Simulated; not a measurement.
Reactions of C2H6BFO (`CB(F)CO`).

Calculated with an electronic-structure code (gas phase, PBE0-D4/def2-TZVP geometries, no zero-point term in ΔE). CBS: MP2 limit from def2 TZ/QZ plus the TZ coupled-cluster correction, frozen cores. This one scheme is used for every species. DFT in def2-TZVPP. Triplets are unrestricted, without spin–orbit coupling. For Ge outer-core shells are correlated without core-valence functions, which leaves a few kJ/mol of doubt a bond. Scalar relativity is left out up to krypton. One conformer a species, not always the lowest. Close contacts that the SMILES don't draw, and that count in the energies: B···O 1.70 Å in `OCBCF`.

| reaction | ωB97X-V (kJ/mol) | PBE-D4 (kJ/mol) | MP2/CBS(def2) (kJ/mol) | CCSD(T)/CBS(def2) (kJ/mol) |
| --- | --- | --- | --- | --- |
| `CB(F)CO` → `[CH2]` (triplet) + `OCBF` | 496 | 493 | 498 | 486 |
| `CB(F)CO` + `CC#N` → `N#CCCO` + `CBF` | 34 | 38 | 32 | 33 |
| `CB(F)CO` → `CBC(O)F` | 199 | 197 | 213 | 207 |
| `CB(F)CO` + `[SiH3]Cl` → `OCB(F)[SiH2]Cl` + CH₄ | 26 | 15 | 31 | 28 |
| `CB(F)CO` + `C[SiH](F)CF` → `CB(C)CO` + `FC[SiH](F)F` | 1 | 3 | -7 | -4 |
| `CB(F)CO` → `OCCBF` | 34 | 39 | 33 | 33 |
| `CB(F)CO` + `[OH][Ge]([F])([F])[Cl]` → `CB(O)CO` + `[F][Ge]([F])([F])[Cl]` | -5 | -7 | -3 | -3 |
| `CB(F)CO` → `OCBCF` | 248 | 241 | 259 | 255 |
| `CB(F)CO` + `CB(C)O` → `CB(O)F` + `CB(C)CO` | -9 | -9 | -10 | -9 |
| `CB(F)CO` + `O[SiH]([SiH3])O[SiH3]` → `OCB(F)O[SiH3]` + `C[SiH](O)[SiH3]` | -25 | -26 | -23 | -23 |

Largest T1 diagnostic: 0.013, for `O[SiH]([SiH3])O[SiH3]`.

Wall times of runs on species here (3 to 14 atoms): PBE-D4/def2-TZVPP single point (23 runs), 0.3 to 7.5 s each on 2 to 4 threads; PBE0-D4/def2-TZVP vibrational analysis (16 runs), 1.7 s to 3.3 min each on 2 to 4 threads, plus one NVIDIA H100 GPU for one of the runs. They ran on various AMD EPYC, Arm Neoverse and Intel Xeon processors (where recorded). Some hosts and some GPUs were shared, so the times are rough. The program was a development build.
